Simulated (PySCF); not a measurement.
## Static response to an electric field

mer-W(CS)3(CO)3, C6O3S3W (singlet state).
Cartesian coordinates in Å at the PBE0-D3(BJ)/def2-SVP level; atoms count from 1:
```xyz
13
C6O3S3W angstrom
W     -0.035   -0.004    0.001
C     -0.058   -0.013    2.053
S     -0.059   -0.019    3.600
C     -0.014    0.008   -2.052
S      0.024    0.021   -3.599
C      1.991   -0.002    0.022
S      3.538    0.000    0.045
C     -2.149   -0.010   -0.020
O     -3.288   -0.014   -0.033
C     -0.008    2.077    0.010
O      0.029    3.216    0.015
C      0.005   -2.086   -0.008
O      0.053   -3.225   -0.011
```

Level: CAM-B3LYP/def2-SVPD (PySCF), static field, nuclei fixed, core orbitals frozen in the response. The polarisability tensor in these axes (au):

```
x   234.22  -0.04  -0.89
y    -0.04 170.55  -0.89
z    -0.89  -0.89 314.35
```

What are the eigenvalues, a third of the trace, and Δα (Δα² = ½Σ(αi − αj)² over the three pairs)?

Principal values 170.55, 234.21 and 314.36 au; mean 239.71 au = 35.52 Å³ = 39.52 × 10⁻⁴⁰ C²·m²/J; Δα = 124.82 au (52 % of the mean).

What is the dipole moment, and where does it point?

(0.35, 0.00, 0.00) D, 0.35 D in size, pointing from the negative to the positive side. Measured along this direction, the outermost atoms are O9 at the negative end and S7 at the positive end.

Directions of the eigenvectors, and the extent of the frame along each?

Largest value along (-0.01, -0.01, 1.00), where the nuclei span 7.20 Å; middle along (1.00, 0.00, 0.01), 6.83 Å; least along (0.00, 1.00, 0.01), 6.44 Å. The response follows the extents in order.

What depolarisation ratio follows for Rayleigh scattering of linearly polarised light, taking the static tensor?

ρ = 3Δα²/(45ᾱ² + 4Δα²) = 46739.4/(2585635 + 62319.3) = 0.0177.

In TDDFT the mean static polarisability is Σ f/ω² over all singlet excitations (ω in hartree). How much of it do the 10 lowest give? Their energies (eV) and oscillator strengths: 2.38, 0.0000; 2.51, 0.0000; 2.56, 0.0000; 2.87, 0.0012; 3.01, 0.0000; 3.02, 0.0019; 3.11, 0.0000; 3.20, 0.0072; 3.35, 0.0031; 3.41, 0.0289.

They add up to 2.83 au, 1.2 % of the 239.71 au; the largest single term is 1.84 au, from the state at 3.41 eV. Terms in order: 0.00, 0.00, 0.00, 0.11, 0.00, 0.16, 0.00, 0.52, 0.20, 1.84 au. Higher excitations give the rest. The strengths listed sum to 0.042.

Geometry: PBE0-D3(BJ)/def2-SVP; no solvent, vibrations or thermal averaging. Atoms past krypton carry effective core potentials; spin–orbit coupling is left out.

Run time: the TDDFT CAM-B3LYP/def2-SVPD run behind this (13 atoms in its input) took 13 min of wall time on one thread of Arm Neoverse V1, with a peak memory of 2 GiB. The host was shared with other jobs, which can slow a run.
